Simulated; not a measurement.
Ideal-gas functions of C$_{2}$H$_{2}$AlFO$_{2}$, SMILES `O=[C]1O[CH](F)[AlH]1` at 298.15 K and 1 bar, from a frequency run at PBE0-D4/def2-TZVP.

Molar mass 104.02 g/mol, point group C1 (symmetry number 1), electronic degeneracy 1, moments of inertia 108.547, 197.343, 275.95 u Å². Harmonic wavenumbers (cm⁻¹, unscaled): 102, 172, 352, 361, 425, 504, 530, 549, 661, 731, 877, 1025, 1055, 1245, 1357, 1885, 1957, 3125.

Use S(trans) = R[1.5 ln M + 2.5 ln T − 1.1517]; rotational temperatures θ = 24.2544 K / I; S(rot) = R[ln(√π/σ · √(T³/θAθBθC)) + 1.5]; for each mode x = 1.438777 ν̃/T, S = R[x/(eˣ − 1) − ln(1 − e⁻ˣ)] and H = RT x/(eˣ − 1); 1 cm⁻¹ = 0.0119627 kJ/mol; R = 8.31446 J/(mol·K).

Problem. By hand: the entropy, in J/(mol·K).

Solution. Translation 166.8. Rotation: θ = 0.2234, 0.1229, 0.0879 K, giving 113.3. Vibration, mode by mode: 14.29, 10.10, 4.84, 4.68, 3.66, 2.71, 2.46, 2.29, 1.49, 1.14, 0.64, 0.35, 0.31, 0.14, 0.09, 0.01, 0.01, 0.00, in all 49.2. Electronic 0.0. Sum 329.3 J/(mol·K).

Problem. By hand: H − E and G − E in kJ/mol, counted from the electronic energy.

Solution. Zero-point energy ½ × 16913 × 0.0119627 = 101.2; thermal vibration 8.7; translation, rotation and pV give 4 RT = 9.9. H − E = 119.8 kJ/mol, and G − E = 119.8 − 298.15 × 329.3/1000 = 21.6 kJ/mol.

Vibration gives 15 % of the entropy, 14.3 J/(mol·K) of it from the mode under 150 cm⁻¹: soft modes count most, and the harmonic formula is weakest for them. The sum counts one conformer and one mirror image; others add a mixing term.

Wall-clock times of runs on this molecule (8 atoms): PBE0-D4/def2-TZVP relaxation, 33 s; PBE0-D4/def2-TZVP vibrational analysis, 1.8 min. They ran on 4 threads of virtual AMD Turin. The hosts were shared, so the times are rough. The program was a development build.
